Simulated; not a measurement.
Trial structure: B7, start arrangement: centred hexagon.

```xyz
7

B      0.0000     0.0000     0.0000
B      1.7096     0.0000     0.0000
B      0.8548     1.4806     0.0000
B     -0.8548     1.4806     0.0000
B     -1.7096     0.0000     0.0000
B     -0.8548    -1.4806     0.0000
B      0.8548    -1.4806     0.0000
```
Charge 0, spin multiplicity 2.

Task: What does the optimisation end at, by PBE0-D3(BJ)/def2-TZVP, unrestricted as run?

Result: After 5 energy evaluations the energy has fallen by 15.3 kcal/mol and the network of the start is kept, and the end is planar, 12 bonds (6 B with 3 neighbours, 1 B with 6 neighbours). The end point (D2h): first-order saddle, 363i cm⁻¹. The lowest imaginary mode moves mainly B1.
Displaced along the imaginary mode, the structure relaxes by a further 9.66 kcal/mol and now the bonds are those of the previous point: three-dimensional, 12 bonds (6 B with 3 neighbours, 1 B with 6 neighbours) (now against before: B1 has left the plane, the ring bonds are shorter and the bonds to B1 longer; sorted bond angles differing by up to 49°). The end point (C2v): first-order saddle, 452i cm⁻¹. The lowest imaginary mode moves mainly B4, B3, B7, B6.
Displaced along the imaginary mode, the structure relaxes by a further 2.38 kcal/mol and now the bonds are those of the previous point: three-dimensional, 12 bonds (6 B with 3 neighbours, 1 B with 6 neighbours) (now against before: sorted bond angles differing by up to 13°). The end point (C2v): minimum.

Final geometry:
```xyz
7

B      0.0000     0.0000    -0.5645
B      1.5178    -0.0588     0.1776
B      0.7118     1.3417     0.1778
B     -0.8305     1.4435    -0.0732
B     -1.5178     0.0588     0.1776
B     -0.7118    -1.3417     0.1778
B      0.8305    -1.4435    -0.0732
```

At the end point <S²> = 0.78. The multiplicity was held at 2; other spin states were not compared, and one may lie lower. Bonds are judged by distance (1.2 times the sum of covalent radii, 1.32 for bridging hydrogen, 1.5 where pieces are held stiffly; atoms across a flat four-ring of two O, N, S or halogen bridges, and doubly bridged s-block atoms, are not joined).
